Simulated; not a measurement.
Input (PBE0/def2-TZVPD):

Input:
```yaml
crystal:
  periodic: [false, false, false]
  atoms:
    - {symbol: Ga, position_ang: [0.00000000, 0.00000000, 0.00000000]}
    - {symbol: O, position_ang: [-0.00000000, -0.00000000, -1.69587201]}
    - {symbol: O, position_ang: [0.00000000, 0.00000000, 1.69587201]}
basis:
  gaussian:
    orbitals: def2-TZVPD
hamiltonian:
  xc: {name: PBE0}
total_charge: -1
```

Output:

```
Functional definition: PBE0
integrals: 0.05 GiB planned
792 factors; their error is unknown
mean field: 0.47 GiB planned
mean field evaluation 1: about -56460.8317 eV, gradient 4.1e1 eV
mean field evaluation 2: about -56447.1796 eV, gradient 9.9e1 eV
mean field evaluation 4: about -56463.4494 eV, gradient 1.9e0 eV
mean field evaluation 8: about -56463.6345 eV, gradient 1.1e-2 eV
mean field -56463.63448329 eV, -2075.0002948347 hartree, gradient 2.2e-5 eV, S^2 0.000000; 0 other end points of the search recorded, 0 dependent functions left out
reference -56463.63451079 eV, -2075.0002958456 hartree; 24, 24 occupied and 110, 110 virtual orbitals, 792 factors
Total energy: -56463.63451079 eV, -2075.0002958456 hartree
```

This state (charge -1, singlet) is run at the relaxed geometry of the species with charge 0 and multiplicity 2.
